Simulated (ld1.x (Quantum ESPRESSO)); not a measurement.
## Scattering properties, PAW potential for nitrogen (N)

N, PAW, made with ld1.x (Quantum ESPRESSO) 7.5 (LDA (PZ), scalar-relativistic). Core [He], reference 2s2 2p3. Waves: 2s (bound): rcut 0.60, rcutus 0.75 bohr; 2s channel at -0.65 Ry: rcut 0.60, rcutus 0.75 bohr; 2p (bound): rcut 1.40, rcutus 1.95 bohr; 2p channel at 0.5 Ry: rcut 1.40, rcutus 1.95 bohr. Local part: all-electron potential smoothed inside 0.80 bohr (lloc = -1). Core correction: a·sin(br)/r model core, default radius (ld1.x builds one for every PAW set, though the input has nlcc=.false.). Augmentation charge: BESSEL, radius 0.50 bohr.

The phase is arctan(r·u′/u) with u = r·R(r), unwrapped; energies in Ry, scanned from -3 to 5 Ry. A pole is an energy at which the radial function vanishes at the test radius. The pseudo phase is shifted by a multiple of π to meet the all-electron one at the reference energy, and phase errors are pseudo minus all-electron; the curves can meet again beyond the range given. Levels narrower than the energy grid can be missing from the lists of poles.

**Question.** For each channel, where are the poles, and over which energies does the pseudopotential scatter like the atom?

**Answer.**

```csv
channel,radius (bohr),reference energy (Ry),"poles, all-electron","poles, pseudo",unbroken range about the reference energy with phases within 0.05 rad,phase error 1 Ry above the reference energy (rad)
s,2.14,-1.35,-0.80,-0.80,the whole range,+0.000
p,2.14,-0.53,0.06,"0.06, 2.45",below 1.7,-0.000
```

Phases in the p channel:

```
E (Ry)  all-electron  pseudo
 -3.00         1.278   1.275
 -2.52         1.241   1.239
 -2.04         1.185   1.182
 -1.56         1.078   1.075
 -1.08         0.771   0.769
 -0.60        -0.678  -0.678
 -0.12        -1.477  -1.477
  0.36        -1.677  -1.677
  0.84        -1.791  -1.792
  1.32        -1.900  -1.909
  1.80        -2.045  -2.138
  2.28        -2.301  -4.223
  2.76        -2.851  -5.011
  3.24        -3.669  -5.312
  3.72        -4.154  -5.763
  4.20        -4.375  -6.461
  4.68        -4.494  -7.026
```

The run behind this took 1.2 s on one thread (processor not recorded).
